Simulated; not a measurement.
Basis sets compared for In(NCMe)H3 (C2H6InN). Charge 0, multiplicity 1. Geometry PBE-D4/def2-SVP. The program on 4 threads of Arm Neoverse V1 on a shared host; times are rough, and most runs start from earlier orbitals.

```xyz
10

In   -0.217    2.474    1.038
N    -0.021    0.230    0.107
C     0.074   -0.840   -0.347
C     0.190   -2.172   -0.913
H     0.187   -2.931   -0.105
H     1.135   -2.263   -1.484
H    -0.660   -2.373   -1.594
H    -0.227    3.290   -0.512
H     1.274    2.404    1.954
H    -1.737    2.181    1.858
```

In the def2 sets In takes a core potential, while STO-3G treats all electrons; there is no spin–orbit coupling.

STO-3G and 6-31G are all-electron sets without relativity, so their totals don't compare with the def2 sets.

Binding counts from free atoms (In doublet, N quartet, C triplet, H doublet) in the same basis, without a counterpoise term.

```csv
level,functions,energy (Eh),HOMO (eV),LUMO (eV),binding per atom (eV),wall time
HF/STO-3G,48,-5814.8810,-7.35,7.69,3.23,0.3 s
PBE-D4/def2-SVP,98,-324.3821,-5.90,-1.45,3.56,0.8 s
PBE0-D4/def2-SVP,98,-324.3939,-7.06,-0.37,3.49,1 s
```

Estimate the rows for HF/def2-TZVP, PBE-D4/def2-TZVP, PBE0-D4/def2-TZVP.


```tsv
level	functions	energy (Eh)	HOMO (eV)	LUMO (eV)	binding per atom (eV)	wall time
HF/def2-TZVP	179	-322.9031	-9.94	1.96	2.47	1.1 s
PBE-D4/def2-TZVP	179	-324.5410	-5.97	-1.56	3.54	1.5 s
PBE0-D4/def2-TZVP	179	-324.5495	-7.12	-0.47	3.47	2 s
```
